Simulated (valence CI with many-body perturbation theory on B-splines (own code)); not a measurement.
E1 transitions of Ra LXXVI

Calculated by valence CI with perturbative core correlation (CI+MBPT): three valence electrons over a frozen Dirac-Fock core [Ne], radial functions for each j: 11 s, 11 p, 10 d, 8 f, 5 g, 2 h, with the one-electron correlation potential Σ1, the two-electron term Σ2, the three-electron term Σ3, Breit, model QED; selected CI, second order for the rest, scaled by the run's own slope (own B-spline code, finite nucleus).

No measured spectrum was set against this ion. As an estimate, large intervals hold to a few tenths of a per cent, small ones and those within an open d or f shell to about a per cent.

Lines 51 to 100 of 579 in falling wavelength, among levels below 5063.9 eV, chosen from the strongest by gf and those to the six lowest levels. Wavelengths and rates use the calculated energies. Electric multipoles are in the length gauge with retardation, E1 and E2 with the static RPA response of the core. Weak lines are less certain than strong ones. Lines between different terms over intervals too small for the method are left out, as are lines whose strength nearly cancels. The highest levels of a list are the least certain.

Levels are named by their leading jj configuration (3d3/2^4 stands for four electrons in 3d with j = 3/2), which in mixed levels can hold well under half, so a name can repeat and another be missing. Letters in brackets count levels of one name in rising energy.

| λ vac (nm) | Upper | Lower | A (s⁻¹) | log gf | Branch % |
| --- | --- | --- | --- | --- | --- |
| 3.724 | (3s 3p1/2 3d3/2) J=3/2 [b] | (3s 3p1/2 3p3/2) J=3/2 [a] | 1.32e+09 | -2.96 | 0.0 |
| 3.103 | (3p3/2 3d5/2^2) J=5/2 [a] | (3p3/2^2 3d5/2) J=3/2 | 1.54e+11 | -0.88 | 1.5 |
| 2.985 | (3s 3p3/2 3d5/2) J=3/2 [a] | (3s 3p3/2^2) J=3/2 | 2.01e+11 | -0.97 | 8.9 |
| 2.973 | (3p1/2 3d5/2^2) J=9/2 | (3s 3d3/2 3d5/2) J=7/2 [a] | 1.13e+11 | -0.82 | 11.0 |
| 2.964 | (3d5/2^3) J=3/2 | (3p3/2 3d5/2^2) J=3/2 [b] | 3.84e+11 | -0.69 | 18.2 |
| 2.959 | (3d5/2^3) J=9/2 | (3p3/2 3d5/2^2) J=7/2 [b] | 8.24e+11 | 0.03 | 46.2 |
| 2.955 | (3s 3d5/2^2) J=5/2 | (3s 3p3/2 3d5/2) J=3/2 [b] | 1.61e+11 | -0.90 | 9.6 |
| 2.939 | (3s 3p1/2 3d5/2) J=5/2 [a] | (3s 3p1/2 3p3/2) J=3/2 [b] | 2.30e+09 | -2.75 | 0.3 |
| 2.929 | (3d3/2 3d5/2^2) J=7/2 [a] | (3p3/2 3d3/2 3d5/2) J=5/2 [c] | 3.13e+11 | -0.49 | 3.6 |
| 2.920 | (3s 3d5/2^2) J=9/2 | (3s 3p3/2 3d5/2) J=7/2 [b] | 1.85e+11 | -0.63 | 12.8 |
| 2.908 | (3d3/2 3d5/2^2) J=5/2 [a] | (3p3/2 3d3/2 3d5/2) J=3/2 [c] | 1.27e+11 | -1.01 | 1.4 |
| 2.900 | (3s 3d5/2^2) J=7/2 | (3s 3p3/2 3d5/2) J=5/2 [b] | 7.99e+11 | -0.09 | 42.8 |
| 2.878 | (3d3/2 3d5/2^2) J=9/2 | (3p3/2 3d3/2 3d5/2) J=7/2 [c] | 6.69e+11 | -0.08 | 8.2 |
| 2.872 | (3d3/2 3d5/2^2) J=7/2 [b] | (3p3/2 3d3/2 3d5/2) J=5/2 [d] | 3.56e+11 | -0.45 | 4.3 |
| 2.869 | (3d5/2^3) J=5/2 | (3p3/2 3d5/2^2) J=3/2 [b] | 6.45e+11 | -0.32 | 29.2 |
| 2.853 | (3d3/2 3d5/2^2) J=11/2 | (3p3/2 3d3/2 3d5/2) J=9/2 [b] | 8.59e+11 | 0.10 | 11.7 |
| 2.852 | (3s 3d5/2^2) J=3/2 | (3s 3p3/2 3d5/2) J=5/2 [b] | 1.92e+11 | -1.03 | 9.1 |
| 2.850 | (3s 3d3/2 3d5/2) J=3/2 [b] | (3s 3p3/2 3d3/2) J=1/2 [c] | 2.02e+11 | -1.01 | 1.3 |
| 2.850 | (3p3/2 3d5/2^2) J=11/2 | (3p3/2^2 3d5/2) J=9/2 | 3.62e+11 | -0.28 | 4.1 |
| 2.847 | (3s 3d3/2 3d5/2) J=7/2 [b] | (3s 3p3/2 3d3/2) J=5/2 [b] | 5.10e+11 | -0.30 | 4.6 |
| 2.846 | (3s 3d3/2 3d5/2) J=5/2 [b] | (3s 3p3/2 3d3/2) J=5/2 [b] | 1.73e+11 | -0.90 | 1.1 |
| 2.844 | (3d5/2^3) J=3/2 | (3p3/2 3d5/2^2) J=3/2 [a] | 2.98e+11 | -0.84 | 14.1 |
| 2.844 | (3d5/2^3) J=3/2 | (3p3/2 3d5/2^2) J=5/2 [b] | 2.05e+11 | -1.00 | 9.7 |
| 2.837 | (3s 3d5/2^2) J=3/2 | (3s 3p3/2 3d5/2) J=3/2 [b] | 3.21e+11 | -0.81 | 15.2 |
| 2.836 | (3p1/2 3d5/2^2) J=7/2 | (3p1/2 3p3/2 3d5/2) J=5/2 [b] | 7.54e+11 | -0.14 | 58.7 |
| 2.836 | (3p1/2 3d3/2 3d5/2) J=7/2 [a] | (3p1/2 3p3/2 3d3/2) J=7/2 | 1.02e+11 | -1.01 | 15.3 |
| 2.833 | (3p1/2 3d5/2^2) J=5/2 | (3p1/2 3p3/2 3d5/2) J=3/2 [b] | 2.16e+11 | -0.81 | 17.1 |
| 2.830 | (3d3/2 3d5/2^2) J=5/2 [a] | (3p3/2 3d3/2 3d5/2) J=3/2 [b] | 5.96e+11 | -0.37 | 6.3 |
| 2.824 | (3p3/2 3d5/2^2) J=7/2 [b] | (3p3/2^2 3d5/2) J=5/2 [b] | 1.29e+12 | 0.09 | 11.8 |
| 2.821 | (3p1/2 3d5/2^2) J=3/2 | (3p1/2 3p3/2 3d5/2) J=1/2 | 2.24e+11 | -0.97 | 15.8 |
| 2.817 | (3d3/2 3d5/2^2) J=5/2 [b] | (3p3/2 3d3/2 3d5/2) J=3/2 [c] | 3.38e+11 | -0.62 | 4.0 |
| 2.816 | (3p3/2 3d3/2 3d5/2) J=7/2 [b] | (3p3/2^2 3d3/2) J=7/2 | 3.11e+11 | -0.53 | 1.9 |
| 2.801 | (3d3/2^2 3d5/2) J=5/2 [a] | (3p3/2 3d3/2^2) J=5/2 | 1.99e+11 | -0.85 | 1.3 |
| 2.800 | (3s 3p1/2 3d5/2) J=3/2 | (3s 3p1/2 3p3/2) J=1/2 | 4.79e+11 | -0.65 | 34.2 |
| 2.799 | (3d3/2 3d5/2^2) J=5/2 [a] | (3p3/2 3d3/2 3d5/2) J=5/2 [c] | 1.73e+11 | -0.91 | 1.8 |
| 2.798 | (3p1/2 3p3/2 3d5/2) J=3/2 [a] | (3p1/2 3p3/2^2) J=3/2 | 2.99e+11 | -0.85 | 4.4 |
| 2.789 | (3s 3p1/2 3d5/2) J=5/2 [a] | (3s 3p1/2 3p3/2) J=5/2 | 1.97e+10 | -1.86 | 3.0 |
| 2.784 | (3p3/2 3d3/2 3d5/2) J=3/2 [a] | (3p3/2^2 3d3/2) J=3/2 [a] | 2.24e+11 | -0.98 | 1.3 |
| 2.782 | (3d3/2 3d5/2^2) J=9/2 | (3p3/2 3d3/2 3d5/2) J=7/2 [b] | 7.90e+10 | -1.04 | 1.0 |
| 2.782 | (3p3/2 3d3/2 3d5/2) J=5/2 [b] | (3p3/2^2 3d3/2) J=3/2 [a] | 3.83e+11 | -0.57 | 2.2 |
| 2.779 | (3s 3d3/2 3d5/2) J=1/2 | (3s 3p3/2 3d3/2) J=1/2 [c] | 5.48e+11 | -0.90 | 3.3 |
| 2.776 | (3d3/2 3d5/2^2) J=7/2 [a] | (3p3/2 3d3/2 3d5/2) J=5/2 [b] | 2.49e+11 | -0.64 | 2.9 |
| 2.769 | (3p3/2 3d5/2^2) J=5/2 [b] | (3p3/2^2 3d5/2) J=3/2 | 4.17e+11 | -0.54 | 3.8 |
| 2.768 | (3p3/2 3d3/2 3d5/2) J=3/2 [c] | (3p3/2^2 3d3/2) J=3/2 [b] | 4.28e+11 | -0.71 | 2.4 |
| 2.765 | (3p1/2 3d5/2^2) J=9/2 | (3p1/2 3p3/2 3d5/2) J=7/2 [b] | 5.11e+11 | -0.23 | 49.8 |
| 2.760 | (3s 3d3/2 3d5/2) J=5/2 [b] | (3s 3p3/2 3d3/2) J=3/2 [b] | 3.42e+11 | -0.63 | 2.3 |
| 2.756 | (3d3/2 3d5/2^2) J=7/2 [b] | (3p3/2 3d3/2 3d5/2) J=9/2 [b] | 1.65e+11 | -0.82 | 2.0 |
| 2.756 | (3d5/2^3) J=5/2 | (3p3/2 3d5/2^2) J=5/2 [b] | 7.77e+11 | -0.27 | 35.2 |
| 2.756 | (3d3/2^2 3d5/2) J=3/2 | (3p3/2 3d3/2^2) J=1/2 | 2.07e+11 | -1.02 | 1.3 |
| 2.754 | (3p3/2 3d5/2^2) J=5/2 [a] | (3p3/2^2 3d5/2) J=7/2 | 2.60e+11 | -0.75 | 2.6 |

Time and hardware: the run behind this took 1.7 min on one thread of Arm Neoverse N1. The host was shared, so the time is rough.
